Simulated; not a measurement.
Consider the redistribution: `[OH][GaH][SeH]` + `CO[AsH][SiH3]` → `C[O][GaH][SeH]` + `O[AsH][SiH3]`.

Calculated with an electronic-structure code (gas phase, PBE0-D4/def2-TZVP geometries, no zero-point term in ΔE). CCSD(T)/CBS adds triple-zeta CCSD(T) − MP2 to the extrapolated MP2 energy (def2 sets, frozen cores). Functionals use def2-TZVPP. B3LYP here is the variant with VWN-RPA as its local correlation; programs differ in this. For As, Ga, Se outer-core shells are correlated without core-valence functions, which leaves a few kJ/mol of doubt a bond. Scalar relativity is left out up to krypton. One conformer a species, not always the lowest.

`[OH][GaH][SeH]`:

```xyz
6

O     1.109    0.910    0.690
Ga    0.551   -0.589   -0.094
Se   -1.667   -0.761   -0.781
H     0.438    1.589    0.786
H     1.573   -1.737   -0.292
H    -2.002    0.589   -0.310
```

`CO[AsH][SiH3]`:

Cartesian coordinates in Å:
```
C 0.803 -1.024 1.782
O 0.499 -0.625 0.466
As -0.145 1.058 0.311
Si -0.500 0.838 -2.024
H 1.326 -1.981 1.720
H -0.104 -1.162 2.385
H 1.454 -0.304 2.295
H -1.624 0.741 0.593
H 0.811 0.899 -2.719
H -1.188 -0.434 -2.354
H -1.333 1.994 -2.454
```

`C[O][GaH][SeH]`:

Z-matrix (Å, degrees):
```
C
O 1 1.405
H 1 1.096 2 109.9
H 1 1.095 2 109.9 3 118.7
H 1 1.099 2 113.3 3 -120.6
Ga 2 1.781 1 123.0 3 120.2
Se 6 2.312 2 113.3 1 -179.9
H 6 1.557 2 120.8 1 0.1
H 7 1.469 6 90.5 2 0.0
```

`O[AsH][SiH3]`:

Z-matrix (Å, degrees):
```
Si
As 1 2.373
H 1 1.485 2 111.5
H 1 1.485 2 108.8 3 -121.1
H 1 1.488 2 107.7 3 120.7
O 2 1.814 1 94.8 3 44.2
H 2 1.531 1 91.6 3 -52.6
H 6 0.961 2 107.7 1 145.3
```

| level | ΔE (eV) |
| --- | --- |
| PBE0-D4 | 0.08 |
| BHLYP-D4 | 0.08 |
| B3LYP | 0.07 |
| MP2/def2-SVP | 0.09 |

(1) What does CCSD(T)/CBS give? (An estimate is asked.)

Largest T1 diagnostic among the species: 0.013.

Answers

(1) The program gave: +0.09 eV. The listed levels differ from it by -0.01, -0.01, -0.02, 0.00 eV.

Leaving LDA and LC-ωPBE aside and taking each functional with its dispersion term where it has one, the values, not all of them listed here, spread over 0.02 eV, from B97M-V to revPBE-D4.

CCSD(T)/CBS has its own doubt, a few kJ/mol and more with outer-core shells, so smaller differences from it don't rank the levels.

Wall times of runs on species here (6 to 11 atoms): revPBE-D4/def2-TZVPP single point (4 runs), 1.8 to 4.8 s each; LC-wPBE/def2-TZVPP single point (4 runs), 2.4 to 6.5 s each; PBE0-D4/def2-TZVPP single point (4 runs), 2.7 to 8 s each; CCSD(T)/def2-SVP single point (4 runs), 3.9 to 20 s each; PBE0-D4/def2-TZVP relaxation (4 runs), 21 s to 2.6 min each; PBE0-D4/def2-TZVP vibrational analysis (4 runs), 78 s to 13 min each. They ran on 2 to 4 threads of Arm Neoverse V1 or Arm Neoverse V2 (where recorded). Some hosts were shared, and the program was a development build.
